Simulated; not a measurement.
The geometry has D5d symmetry (within 0.05 Å) and had no frequency check at the DFT level, so a distortion to lower symmetry isn't ruled out.

Level of theory: frozen-core CCSD(T)/def2-SVP // PBE0-D3(BJ)/def2-SVP.

Input:
```yaml
crystal:
  periodic: [false, false, false]
  atoms:
    - { symbol: C, position_ang: [-0.740291, 1.186339, 0.668831] }
    - { symbol: B, position_ang: [0.536044, 1.545361, -0.41726] }
    - { symbol: B, position_ang: [-0.536169, -1.545453, 0.417299] }
    - { symbol: B, position_ang: [1.01862, -0.903019, 0.998595] }
    - { symbol: B, position_ang: [-1.01876, 0.902928, -0.998547] }
    - { symbol: B, position_ang: [0.857248, 0.841951, 1.185882] }
    - { symbol: B, position_ang: [-0.499268, -0.235274, 1.595583] }
    - { symbol: C, position_ang: [0.740151, -1.186433, -0.668793] }
    - { symbol: B, position_ang: [-0.857371, -0.842045, -1.185844] }
    - { symbol: B, position_ang: [0.499127, 0.235196, -1.595548] }
    - { symbol: B, position_ang: [1.65857, 0.197502, -0.245481] }
    - { symbol: B, position_ang: [-1.658705, -0.197595, 0.245518] }
    - { symbol: C, position_ang: [-1.427037, 2.287372, 1.289525] }
    - { symbol: C, position_ang: [-2.004011, 3.212403, 1.811559] }
    - { symbol: H, position_ang: [-2.516618, 4.034972, 2.275551] }
    - { symbol: H, position_ang: [0.829329, 2.682554, -0.637391] }
    - { symbol: H, position_ang: [-0.829471, -2.682643, 0.637426] }
    - { symbol: H, position_ang: [1.764505, -1.610869, 1.607098] }
    - { symbol: H, position_ang: [-1.764642, 1.610774, -1.607059] }
    - { symbol: H, position_ang: [1.365051, 1.509062, 2.037216] }
    - { symbol: H, position_ang: [-0.897933, -0.288202, 2.720717] }
    - { symbol: C, position_ang: [1.426957, -2.287416, -1.289509] }
    - { symbol: C, position_ang: [2.004738, -3.211906, -1.811607] }
    - { symbol: H, position_ang: [2.517368, -4.03432, -2.275849] }
    - { symbol: H, position_ang: [-1.365189, -1.509154, -2.037171] }
    - { symbol: H, position_ang: [0.897792, 0.288109, -2.720682] }
    - { symbol: H, position_ang: [2.832126, 0.225252, -0.468322] }
    - { symbol: H, position_ang: [-2.832261, -0.225347, 0.468362] }
basis:
  gaussian: { orbitals: def2-SVP }
correlation:
  method: ccsd_t
```

Output:

```
Functional definition: HF
2924 factors; integrals over basis functions are off by at most 1.1e-3 eV
mean field evaluation 1: about -13070.2015 eV, gradient 4.5e1 eV
mean field evaluation 2: about -13070.5054 eV, gradient 4.5e1 eV
mean field evaluation 4: about -13078.2387 eV, gradient 7.5e0 eV
mean field evaluation 8: about -13078.3973 eV, gradient 1.6e-1 eV
mean field evaluation 16: about -13078.1075 eV, gradient 1.4e0 eV
mean field -13078.39738539 eV, -480.6222390571 hartree, gradient 7.8e-6 eV, S^2 0.000000; 0 other end points of the search recorded, 0 dependent functions left out
16 core orbitals not correlated
reference -13078.39738539 eV, -480.6222390571 hartree; 33, 33 occupied and 235, 235 virtual orbitals, 2924 factors
second order -48.09719036 eV of doubles, -0.00000000 eV of singles
cycle   1  -47.63587549 eV  change    4.6e-1 eV  update   1.9e-1
cycle   2  -49.25596330 eV  change    -1.6e0 eV  update   5.6e-2
cycle   3  -49.53375960 eV  change   -2.8e-1 eV  update   2.2e-2
cycle   4  -49.54062745 eV  change   -6.9e-3 eV  update   7.1e-3
cycle   5  -49.54993025 eV  change   -9.3e-3 eV  update   3.2e-3
cycle   6  -49.55218054 eV  change   -2.3e-3 eV  update   9.3e-4
cycle   7  -49.55201864 eV  change    1.6e-4 eV  update   3.0e-4
cycle   8  -49.55220580 eV  change   -1.9e-4 eV  update   7.6e-5
cycle   9  -49.55229709 eV  change   -9.1e-5 eV  update   2.7e-5
cycle  10  -49.55230425 eV  change   -7.2e-6 eV  update   8.3e-6
perturbative correction -2.58213564 eV, -0.0948917347 hartree
Total energy: -13130.53182528 eV, -482.5381443851 hartree
```

Cost: roughly 100 core-minutes.
